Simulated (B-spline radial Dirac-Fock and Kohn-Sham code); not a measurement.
Calculated with a radial finite-basis atomic code, using Dirac-Fock ΔSCF + Breit + QED. Free atoms and ions in their tabulated ground configurations, energies from the vacuum level.

Question: Order these levels by binding energy, lowest first.
A. Yb⁴⁺ 3d3/2
B. Cf 4d3/2
C. Ni⁺ 2p1/2
D. Pm⁵⁺ 3d5/2
E. Sr⁺ 2p3/2
F. Xe⁵⁺ 3p1/2

Answer: C (887.6 eV), B (1000.2 eV), F (1070.4 eV), D (1109.9 eV), A (1638.8 eV), E (1956.5 eV).

Question: Order these levels by binding energy, lowest first.
A. Sb⁷⁺ 2p3/2
B. Yb⁵⁺ 3p1/2
C. Md⁷⁺ 3d3/2
D. Np⁷⁺ 3d5/2
E. Dy²⁺ 3s
F. Cl⁺ 1s

Answer: E (2066.9 eV), B (2259.8 eV), F (2846.1 eV), D (3773.1 eV), A (4255.2 eV), C (5018.9 eV).
